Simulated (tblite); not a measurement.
Compound: C4H7FO4Si.
Numbering: `[O:1]=[CH:2][O:3][C@@:4]1([F:5])[CH2:6][C@H:7]([O:8][SiH3:9])[O:10]1` (hydrogens: H11 on C2; H12, H13 on C6; H14 on C7; H15, H16, H17 on Si9)

Computed with GFN2-xTB (tblite), gas phase: L-BFGS steps from a force-field or distance-geometry start until the largest atomic force falls under 0.01 eV/Å.

Geometry at step 50:
```
atom  x, y, z in Å
O1     -2.5117    1.4859    0.3854
C2     -3.0071    0.4071    0.4733
O3     -2.4472   -0.7717    0.2077
C4     -1.1182   -0.8982   -0.2257
F5     -1.0716   -2.1708   -0.6991
C6     -0.5210    0.1361   -1.1705
C7      0.4986    0.3339   -0.0312
O8      1.7695    0.0216   -0.3516
Si9     3.0985   -0.0085    0.6147
O10    -0.1623   -0.6938    0.7501
H11    -4.0472    0.2102    0.7780
H12    -1.1610    0.9786   -1.3934
H13    -0.0789   -0.2944   -2.0609
H14     0.4171    1.2814    0.5185
H15     4.0428   -0.3467   -0.4336
H16     3.0046   -0.9684    1.7114
H17     3.2881    1.3098    1.2160
```

**Question.** What forces act on the atoms?

**Answer.** 
```tsv
atom	Fx (eV/Å)	Fy (eV/Å)	Fz (eV/Å)
O1	0.001	0.041	0.084
C2	0.041	-0.037	-0.032
O3	-0.015	-0.118	-0.009
C4	-0.019	-0.096	-0.012
F5	-0.053	-0.082	-0.040
C6	0.104	0.093	0.074
C7	-0.012	-0.056	0.095
O8	-0.023	0.096	0.039
Si9	-0.070	-0.062	0.035
O10	-0.085	0.105	0.091
H11	0.021	0.016	0.040
H12	0.041	0.097	-0.087
H13	0.003	-0.076	-0.068
H14	0.049	0.029	-0.110
H15	0.055	-0.004	-0.006
H16	-0.057	-0.060	-0.072
H17	0.021	0.115	-0.022
```

The largest, 0.16 eV/Å, acts on O10; the rms over all components is 0.064 eV/Å. The forces sum to zero within rounding, as they must for an isolated molecule in no field.

**Question.** Give the force on O10 in Eh/bohr and in nN.

**Answer.** 0.163 eV/Å ÷ 51.422 = 0.00317 Eh/bohr, and 0.163 eV/Å × 1.602 = 0.26 nN.

**Question.** How far is this geometry from the end of the optimisation?

**Answer.** 0.119 eV above it, and 0.814 Å rms away after alignment. The bonds farthest from their final lengths, with half the difference of the two atoms' forces along the bond (positive lengthens):

```
   bond  now (Å)  final (Å)  force along bond (eV/Å)
 O8–Si9    1.643      1.648                    -0.02
Si9–H15    1.451      1.455                    +0.05
  C6–C7    1.542      1.546                    -0.04
Si9–H16    1.460      1.464                    -0.04
  C2–O3    1.332      1.335                    +0.02
  C4–C6    1.523      1.526                    +0.06
```

The angle farthest from its final value is H16–Si9–H17, 107.0° against 110.6°.

What follows is the cost of the whole relaxation. Time: 1.5 s. Hardware: one thread of an Arm Neoverse V1, on a shared host.
